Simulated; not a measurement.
Molecular dynamics of ZrS$_{2}$

The input (input.yaml):

```yaml
accuracy: low
crystal:
  lattice:
    - [7.36, 0.0, 0.0]
    - [-3.68, 6.373947, 0.0]
    - [0.0, 0.0, 14.9]
  atoms:
    - { symbol: Zr, position: [0.0, 0.0, 0.16442953] }
    - { symbol: S, position: [0.33333333, 0.16666667, 0.25988179] }
    - { symbol: S, position: [0.16666667, 0.33333333, 0.06897727] }
    - { symbol: Zr, position: [0.0, 0.5, 0.16442953] }
    - { symbol: S, position: [0.33333333, 0.66666667, 0.25988179] }
    - { symbol: S, position: [0.16666667, 0.83333333, 0.06897727] }
    - { symbol: Zr, position: [0.5, 0.0, 0.16442953] }
    - { symbol: S, position: [0.83333333, 0.16666667, 0.25988179] }
    - { symbol: S, position: [0.66666667, 0.33333333, 0.06897727] }
    - { symbol: Zr, position: [0.5, 0.5, 0.16442953] }
    - { symbol: S, position: [0.83333333, 0.66666667, 0.25988179] }
    - { symbol: S, position: [0.66666667, 0.83333333, 0.06897727] }
basis:
  ecutwfc: 250.0
kpoints:
  mp_grid: { grid: [2, 2, 1] }
hamiltonian:
  xc: pbesol
scf:
  occupations: { method: fermi_dirac, width: 0.02 }
  lower_state_search: "off"
  max_iter: 77
md:
  timestep: 2
  n_steps: 200
  ensemble: nve
  temperature: 1000.0
  initial_velocities: maxwell_boltzmann
  seed: 817330
```

Launched with:

```bash
$ dft run input.yaml --threads 1 --pin off --max-ram 3072MiB --backend cpu --events-out ev --progress --plain --runs-dir out
```

It starts from a relaxed structure.

Output, in part (step lines):

```
md step     0: t =     0.00 fs  T =  1000.0 K  F+E_penalty+E_count = -23610.62990476 eV  E_kin = 1.421860 eV  conserved = -23609.20804477 eV  (9 SCF iters)
md step     1: t =     2.00 fs  T =   994.2 K  F+E_penalty+E_count = -23610.62158509 eV  E_kin = 1.413570 eV  conserved = -23609.20801527 eV  (8 SCF iters)
md step     2: t =     4.00 fs  T =   974.0 K  F+E_penalty+E_count = -23610.59278949 eV  E_kin = 1.384836 eV  conserved = -23609.20795382 eV  (8 SCF iters)
md step     3: t =     6.00 fs  T =   940.1 K  F+E_penalty+E_count = -23610.54454323 eV  E_kin = 1.336682 eV  conserved = -23609.20786137 eV  (8 SCF iters)
md step     4: t =     8.00 fs  T =   893.7 K  F+E_penalty+E_count = -23610.47844513 eV  E_kin = 1.270708 eV  conserved = -23609.20773712 eV  (8 SCF iters)
md step     5: t =    10.00 fs  T =   836.3 K  F+E_penalty+E_count = -23610.39666733 eV  E_kin = 1.189088 eV  conserved = -23609.20757906 eV  (5 SCF iters)
md step     6: t =    12.00 fs  T =   769.8 K  F+E_penalty+E_count = -23610.30196668 eV  E_kin = 1.094581 eV  conserved = -23609.20738546 eV  (3 SCF iters)
md step     7: t =    14.00 fs  T =   696.6 K  F+E_penalty+E_count = -23610.19769253 eV  E_kin = 0.990537 eV  conserved = -23609.20715559 eV  (3 SCF iters)
[... lines left out ...]
md step   198: t =   396.00 fs  T =   662.6 K  F+E_penalty+E_count = -23610.14954357 eV  E_kin = 0.942067 eV  conserved = -23609.20747662 eV  (4 SCF iters)
md step   199: t =   398.00 fs  T =   638.0 K  F+E_penalty+E_count = -23610.11465378 eV  E_kin = 0.907134 eV  conserved = -23609.20751976 eV  (3 SCF iters)
md step   200: t =   400.00 fs  T =   606.5 K  F+E_penalty+E_count = -23610.06990049 eV  E_kin = 0.862382 eV  conserved = -23609.20751802 eV  (8 SCF iters)
```

The steps, from the saved trajectory:

| time (fs) | T (K) | potential energy less start (eV) | conserved less start (meV/atom) |
| --- | --- | --- | --- |
| 0.0 | 1000 | 0.000 | 0.00 |
| 12.0 | 770 | 0.328 | 0.05 |
| 24.0 | 336 | 0.947 | 0.19 |
| 36.0 | 251 | 1.067 | 0.16 |
| 48.0 | 427 | 0.815 | 0.05 |
| 60.0 | 435 | 0.804 | 0.10 |
| 72.0 | 430 | 0.812 | 0.14 |
| 84.0 | 547 | 0.645 | 0.10 |
| 96.0 | 641 | 0.511 | 0.10 |
| 108.0 | 678 | 0.459 | 0.10 |
| 120.0 | 623 | 0.537 | 0.08 |
| 132.0 | 445 | 0.790 | 0.10 |
| 144.0 | 300 | 0.997 | 0.16 |
| 156.0 | 404 | 0.848 | 0.10 |
| 168.0 | 525 | 0.676 | 0.08 |
| 180.0 | 539 | 0.657 | 0.12 |
| 192.0 | 588 | 0.588 | 0.12 |
| 204.0 | 659 | 0.485 | 0.08 |
| 216.0 | 596 | 0.575 | 0.07 |
| 228.0 | 410 | 0.840 | 0.12 |
| 240.0 | 346 | 0.931 | 0.15 |
| 252.0 | 532 | 0.666 | 0.07 |
| 264.0 | 657 | 0.489 | 0.05 |
| 276.0 | 564 | 0.621 | 0.11 |
| 288.0 | 464 | 0.763 | 0.15 |
| 300.0 | 494 | 0.721 | 0.10 |
| 312.0 | 484 | 0.734 | 0.06 |
| 324.0 | 352 | 0.923 | 0.14 |
| 336.0 | 376 | 0.888 | 0.11 |
| 348.0 | 489 | 0.727 | 0.09 |
| 360.0 | 557 | 0.631 | 0.11 |
| 372.0 | 621 | 0.541 | 0.12 |
| 384.0 | 688 | 0.444 | 0.09 |
| 396.0 | 663 | 0.480 | 0.05 |

All steps were run. The conserved energy stayed within 0.21 meV per atom of its start (net change 0.044 meV per atom), so the integration is sound. The temperature averaged 0.53 of the 1000 K drawn at the start: a run that starts near a minimum puts about half its kinetic energy into the potential. A run of 0.4 ps of so small a system gives no equilibrium averages. The plane-wave cutoff is below what these datasets need, so energies and pressures aren't converged. Limits of this set-up: slab without dipole correction, low accuracy level.

Mean squared displacements from the first frame to the last, about the centre of mass: Zr 0.02 Å², S 0.02 Å².

Last frame:

```xyz
12
Lattice="7.3600 0.0000 0.0000 -3.6800 6.3739 0.0000 0.0000 0.0000 14.9000" Properties=species:S:1:pos:R:3
Zr -0.130 0.039 2.375
S 1.832 1.244 3.854
S -0.118 2.077 1.022
Zr -1.760 3.174 2.569
S -0.039 4.340 3.897
S -1.809 5.183 0.989
Zr 3.613 0.072 2.460
S 5.648 0.921 3.927
S 3.682 2.046 0.938
Zr 1.923 3.176 2.451
S 3.671 4.079 3.863
S 1.952 5.357 0.957
```

Time of the run: 4.5 min on 1 thread of Intel(R) Xeon(R) 6975P-C (Granite Rapids), on a shared host, peak memory 0.7 GiB.
